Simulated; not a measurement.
Reactions of C₃H₇In, SMILES `C=C[CH2][InH2]`.

Calculated with an electronic-structure code (gas phase, PBE0-D4/def2-TZVP geometries, no zero-point term in ΔE). CBS: MP2 limit from def2 TZ/QZ plus the TZ coupled-cluster correction, frozen cores. This one scheme is used for every species. Elements past krypton have def2 core potentials. For Ga, In outer-core shells are correlated without core-valence functions, which leaves a few kJ/mol of doubt a bond. Scalar relativity is left out up to krypton. One conformer a species, not always the lowest.

```json
{"reaction": "`C=C[CH2][InH2]` + `CC(=O)O` → `C=CCOC(C)=O` + `[InH3]`", "HF/CBS(def2) (kcal/mol)": "7.8"}
{"reaction": "`C=C[CH2][InH2]` + `CB(Cl)O[SiH3]` → `C[B](Cl)[InH2]` + `C=CCO[SiH3]`", "HF/CBS(def2) (kcal/mol)": "51.3"}
{"reaction": "`C=C[CH2][InH2]` + `[Cl][GaH2]` → `C=[CH][GaH][Cl]` + `[CH3][InH2]`", "HF/CBS(def2) (kcal/mol)": "-10.6"}
{"reaction": "`C=C[CH2][InH2]` + `[NH2][GaH][OH]` → `[OH][GaH][NH][InH2]` + `C=CC`", "HF/CBS(def2) (kcal/mol)": "-16.6"}
{"reaction": "`C=C[CH2][InH2]` + `C=CC#N` → `C=[CH][InH2]` + `C=CCC#N`", "HF/CBS(def2) (kcal/mol)": "-3.3"}
{"reaction": "`C=C[CH2][InH2]` + `N[SiH3]` → `C=CCN[SiH3]` + `[InH3]`", "HF/CBS(def2) (kcal/mol)": "7.4"}
{"reaction": "`C=C[CH2][InH2]` + CH₃OH → `C[O][InH2]` + `C=CC`", "HF/CBS(def2) (kcal/mol)": "-18.0"}
{"reaction": "`C=C[CH2][InH2]` + `CCNC=S` → `S=C[NH][InH2]` + `C=CCCC`", "HF/CBS(def2) (kcal/mol)": "-21.4"}
{"reaction": "`C=C[CH2][InH2]` + `FC1=C(Cl)B1` → `C=C[CH2][InH][Cl]` + `FC1=CB1`", "HF/CBS(def2) (kcal/mol)": "-55.6"}
{"reaction": "`C=C[CH2][InH2]` + `C1=NC1` → `[InH2][C]1=NC1` + `C=CC`", "HF/CBS(def2) (kcal/mol)": "-13.3"}
```

Task: Give the CCSD(T)/CBS values in the same order. (An estimate is asked.)

Result: the program gave: 18.3, 56.8, -6.1, -11.5, 3.9, 17.4, -11.3, -15.9, -47.3, -5.1 kcal/mol.

Largest T1 diagnostic: 0.018, for `S=C[NH][InH2]`.

Wall-clock times of runs on species here (4 to 15 atoms): PBE0-D4/def2-TZVP relaxation (28 runs), 2.7 s to 2.8 min each on 2 to 4 threads, plus one NVIDIA H100 GPU for 3 of the runs; PBE0-D4/def2-TZVP vibrational analysis (24 runs), 6 s to 4.6 min each on 2 to 4 threads, plus one NVIDIA H100 GPU for one of the runs. They ran on various AMD EPYC and Arm Neoverse processors (where recorded). Some hosts and some GPUs were shared with other jobs. The program was a development build.
